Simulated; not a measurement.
CH5BN, SMILES `B[N+]C` (charge 1, multiplicity 3).

Cartesian coordinates (Å):
```xyz
8

B     -1.5148     0.4126    -0.0174
N     -0.1016     0.1148    -0.0872
C      1.1527    -0.3132    -0.3949
H     -1.8969     1.0867     0.8809
H     -2.1939    -0.0488    -0.8809
H      1.8212     0.5626    -0.5290
H      1.5748    -0.8769     0.4626
H      1.1586    -0.9378    -1.3021
```
Charge +1, spin multiplicity 3.

Frozen-core energies in 6-31g from the program at a geometry from B3LYP-D3(BJ)/def2-TZVP; the HF reference has <S^2> = 2.03 and the T1 diagnostic is 0.024.

| level | energy (Ha) | difference from CCSDT(Q) (mHa) |
|---|---|---|
| HF | -119.52758 | 240.55 |
| MP2 | -119.71973 | 48.40 |
| CCSD | -119.76174 | 6.40 |
| CCSD(T) | -119.76684 | 1.29 |
| CCSDT | -119.76786 | 0.27 |
| CCSDT(Q) | -119.76813 | 0.00 |
